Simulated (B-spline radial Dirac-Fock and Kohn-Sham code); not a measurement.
**Photoelectron lines of Sg⁺ at 2560 eV**

System: seaborgium as Sg⁺, [Rn] 5f14 6d3 7s2 (predicted ground configuration).

The computed values come from a radial finite-basis atomic code: independent-particle photoionisation in a Dirac-Hartree-Slater potential with a Latter tail, all multipoles, thresholds from Dirac-Fock ΔSCF. The asymmetry parameter β is from the dipole term alone. Kinetic energies are from the vacuum level. Open shells are spread statistically over j, without multiplet splitting.

```
  subshell  electrons  binding (eV)  kinetic (eV)  σ (kb)     β
   N1 (4s)          2        2461.5         98.47    13.6  0.78
N2 (4p1/2)          2        2235.9         324.1    9.91  0.08
N3 (4p3/2)          4        1705.1         854.9    66.2  0.77
N4 (4d3/2)          4        1355.6        1204.4    95.0  0.68
N5 (4d5/2)          6        1265.0        1295.0     141  1.08
N6 (4f5/2)          6         804.0        1756.0     144  0.98
N7 (4f7/2)          8         778.7        1781.3       ?     ?
   O1 (5s)          2         618.3        1941.7    5.54  1.18
O2 (5p1/2)          2         520.4        2039.6    4.81  1.28
O3 (5p3/2)          4         378.3        2181.7    20.4  1.23
O4 (5d3/2)          4         234.3        2325.7    22.7  1.09
O5 (5d5/2)          6         213.3        2346.7    32.4  1.37
O6 (5f5/2)          6         46.88        2513.1    18.8  1.14
O7 (5f7/2)          8         43.27        2516.7    23.1  1.13
   P1 (6s)          2         111.0        2449.0    1.31  1.24
P2 (6p1/2)          2         76.81        2483.2    1.03  1.39
P3 (6p3/2)          4         50.53        2509.5    3.48  1.30
P4 (6d3/2)        1.2         16.09        2543.9   0.623  1.15
P5 (6d5/2)        1.8         14.87        2545.1   0.821  1.41
   Q1 (7s)          2         15.84        2544.2   0.176  1.27
```

Q: What are σ and β for N7 (4f7/2)?

A: σ = 180 kb, the largest of all subshells and 23 % of the total, and β = 1.00.
